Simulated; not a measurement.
Reactions of `O[SiH]([SiH3])[AlH][Cl]`.

Isolated molecules relaxed with PBE0-D4/def2-TZVP; ΔE leaves out vibrations. CBS: MP2 limit from def2 TZ/QZ plus the TZ coupled-cluster correction, frozen cores. This one scheme is used for every species. DFT in def2-TZVPP. B3LYP here is the variant with VWN-RPA as its local correlation; programs differ in this. For Ge outer-core shells are correlated without core-valence functions, which leaves a few kJ/mol of doubt a bond. Scalar relativity is left out up to krypton. One conformer a species, not always the lowest. Close contacts that the SMILES don't draw, and that count in the energies: Cl···Al 2.51 Å in `F[SiH]([AlH2])[AlH][Cl]`.

```json
{"reaction": "`O[SiH]([SiH3])[AlH][Cl]` + `C=CCCl` → `O[SiH]([SiH3])CCl` + `C=[CH][AlH][Cl]`", "CCSD(T)/CBS(def2) (kcal/mol)": "?"}
{"reaction": "`O[SiH]([SiH3])[AlH][Cl]` + `F[SiH]([AlH2])[GeH3]` → `F[SiH]([AlH2])[AlH][Cl]` + `O[SiH]([SiH3])[GeH3]`", "CCSD(T)/CBS(def2) (kcal/mol)": "-4.7"}
{"reaction": "`O[SiH]([SiH3])[AlH][Cl]` + PH₃ → `O[SiH]([SiH3])P` + `[AlH2][Cl]`", "CCSD(T)/CBS(def2) (kcal/mol)": "-5.5"}
{"reaction": "`O[SiH]([SiH3])[AlH][Cl]` + H₂O → `[OH][AlH][Cl]` + `O[SiH2][SiH3]`", "CCSD(T)/CBS(def2) (kcal/mol)": "-32.8"}
{"reaction": "`O[SiH]([SiH3])[AlH][Cl]` → `O[SiH2][AlH][Cl]` + `[SiH2]`", "CCSD(T)/CBS(def2) (kcal/mol)": "57.2"}
{"reaction": "`O[SiH]([SiH3])[AlH][Cl]` + CH₃OH → `C[O][AlH][Cl]` + `O[SiH2][SiH3]`", "CCSD(T)/CBS(def2) (kcal/mol)": "-32.8"}
{"reaction": "`O[SiH]([SiH3])[AlH][Cl]` + `BO` → `BO[SiH](O)[SiH3]` + `[AlH2][Cl]`", "CCSD(T)/CBS(def2) (kcal/mol)": "-23.9"}
{"reaction": "`O[SiH]([SiH3])[AlH][Cl]` + `[CH3][Al]([F])[SH]` → `[CH3][Al]([F])[S][SiH3]` + `O[SiH2][AlH][Cl]`", "CCSD(T)/CBS(def2) (kcal/mol)": "?"}
{"reaction": "`O[SiH]([SiH3])[AlH][Cl]` + H₂ → `O[SiH2][AlH][Cl]` + SiH₄", "CCSD(T)/CBS(def2) (kcal/mol)": "-4.0"}
{"reaction": "`O[SiH]([SiH3])[AlH][Cl]` + NH₃ → `[NH2][AlH][Cl]` + `O[SiH2][SiH3]`", "CCSD(T)/CBS(def2) (kcal/mol)": "?"}
```

(1) Fill in the missing values. (An estimate is asked.)

Largest T1 diagnostic: 0.014, for `[SiH2]`.

Answers

(1) The calculation gave: `O[SiH]([SiH3])[AlH][Cl]` + `C=CCCl` → `O[SiH]([SiH3])CCl` + `C=[CH][AlH][Cl]`: -9.0 kcal/mol; `O[SiH]([SiH3])[AlH][Cl]` + `[CH3][Al]([F])[SH]` → `[CH3][Al]([F])[S][SiH3]` + `O[SiH2][AlH][Cl]`: -13.8 kcal/mol; `O[SiH]([SiH3])[AlH][Cl]` + NH₃ → `[NH2][AlH][Cl]` + `O[SiH2][SiH3]`: -22.7 kcal/mol.

Wall-clock times of runs on species here (2 to 12 atoms): PBE0-D4/def2-TZVPP single point (25 runs), 0.05 to 8 s each on 2 to 4 threads; PBE0-D4/def2-TZVP relaxation (25 runs), 0.15 s to 2.9 min each on 2 to 4 threads; PBE0-D4/def2-TZVP vibrational analysis (20 runs), 0.15 s to 5.3 min each on 2 to 4 threads; CCSD(T)/def2-TZVPP single point (25 runs), 0.1 s to 5.5 min each on 2 to 4 threads, plus one NVIDIA H100 GPU for one of the runs. They ran on various AMD EPYC, Arm Neoverse and Intel Xeon processors (where recorded). Some hosts and some GPUs were shared, and the program was a development build.
